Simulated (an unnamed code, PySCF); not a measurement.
Reaction R1 + R2 → P1, each structure at its B3LYP-D3(BJ)/def2-TZVP stationary point, reached from a drawn start (curvature not checked).
P1, FH3O (SMILES F.O) (charge 0, multiplicity 1):
```json
[
 {"atom": "O", "x (Å)": "0.1655", "y (Å)": "0.0645", "z (Å)": "0.7099"},
 {"atom": "H", "x (Å)": "-0.4929", "y (Å)": "-0.4498", "z (Å)": "1.1903"},
 {"atom": "H", "x (Å)": "1.0074", "y (Å)": "-0.3876", "z (Å)": "0.8345"},
 {"atom": "H", "x (Å)": "-0.2299", "y (Å)": "0.3416", "z (Å)": "-0.9102"},
 {"atom": "F", "x (Å)": "-0.4499", "y (Å)": "0.4313", "z (Å)": "-1.8244"}
]
```
R1: H2O (SMILES O), charge 0, multiplicity 1.
R2, HF (SMILES F) (charge 0, multiplicity 1):
| atom | x (Å) | y (Å) | z (Å) |
|---|---|---|---|
| F | 0.0000 | 0.0000 | 0.4622 |
| H | 0.0000 | 0.0000 | -0.4622 |

| level | reaction energy (kcal/mol) | minus CCSD(T)/aug-cc-pVTZ |
|---|---|---|
| PBE/def2-TZVPPD | -9.36 | -0.43 |
| PBE-D4/def2-TZVPPD | -9.66 | -0.73 |
| BLYP-D3(BJ)/def2-TZVPPD | -8.99 | -0.06 |
| revPBE-D3(BJ)/def2-TZVPPD | -8.20 | 0.73 |
| r2SCAN-D3(BJ)/def2-TZVPPD | -9.53 | -0.60 |
| B97M-V/def2-TZVPPD | -8.77 | 0.17 |
| B3LYP-D3(BJ)/def2-TZVPPD | -9.32 | -0.38 |
| PBE0-D3(BJ)/def2-TZVPPD | -9.49 | -0.56 |
| CAM-B3LYP-D4/def2-TZVPPD | -9.95 | -1.02 |
| B2PLYP-D4/def2-TZVPPD | -9.02 | -0.09 |
| SCS-MP2/aug-cc-pVDZ | -8.44 | 0.49 |
| CCSD/aug-cc-pVDZ | -8.60 | 0.33 |
| CCSD/aug-cc-pVTZ | -8.58 | 0.36 |
| CCSD(T)/aug-cc-pVTZ | -8.93 | 0.00 |

 The comparison column counts from a level with limits of its own.

P less R. No zero-point or thermal terms. One arrangement of each flexible species, with no search for the lowest. No counterpoise correction.

Cores are frozen in the correlated methods.

Codes used: unnamed code; PySCF for the D3/D4 terms. Each number belongs to the level named beside it.
